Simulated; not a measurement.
# Abstraction of Cl: GeH(CH3)2Cl + GeH(GeH3)Cl → GeH(CH3)2 + GeH(GeH3)Cl2

Species: GeH(CH3)2Cl, singlet; GeH(GeH3)Cl, doublet; GeH(CH3)2, doublet; GeH(GeH3)Cl2, singlet. A radical takes Cl: the energy is the difference in strength between two Ge–Cl bonds in different surroundings.

Shapes, held fixed at every level: PBE0-D4/def2-TZVP. Programs: an electronic-structure code. The zero-point and thermal change to 298 K, harmonic and unscaled (PBE0-D4/def2-TZVP), is -0.7 kJ/mol.

```
                level                    kind  ΔH(298 K) (kJ/mol)  less CCSD(T)/def2-TZVPP core time (sum over the molecules)
       MP2/def2-TZVPP     perturbation theory               +30.9                     -2.2                                  –
   PBE0-D4/def2-TZVPP           global hybrid               +34.6                     +1.5                               63 s
r2SCAN0-D4/def2-TZVPP           global hybrid               +35.4                     +2.3                            1.7 min
   wB97M-V/def2-TZVPP  range-separated hybrid               +36.0                     +2.9                            3.3 min
    B2PLYP/def2-TZVPP           double hybrid               +35.3                     +2.2                               89 s
     CCSD(T)/def2-SVP   coupled cluster or CI               +29.5                     -3.6                            2.7 min
   CCSD(T)/def2-TZVPP   coupled cluster or CI               +33.1                      0.0                             54 min
```

The highest level, CCSD(T)/def2-TZVPP, gives ΔH(298 K) = +33.1 kJ/mol; the levels span +29.5 to +36.0. The column of differences is taken from that level and isn't an error. No measured value is set beside it here. Open shells run unrestricted. Relativity is left out for Ge. Outer-core shells of Ge are correlated, in sets that cover them unevenly. Core time is wall time times threads, on shared x86 and Arm servers, and rough.

Time and hardware: 28 timed runs behind this (inputs of 7 to 11 atoms) needed 3.1 s to 5.5 min of wall time each (median 9.3 s), on 4 threads of various Arm Neoverse and Intel Xeon processors. For example: PBE0-D4/def2-TZVPP single point (4 runs), 3.1 to 5.5 s each; CCSD(T)/def2-SVP single point (4 runs), 6.5 to 17 s each; wB97M-V/def2-TZVPP single point (4 runs), 9 to 19 s each; CCSD(T)/def2-TZVPP single point (4 runs), 1.8 to 5.5 min each. This isn't a like-for-like benchmark. The hosts were shared with other jobs. The program was a development build.
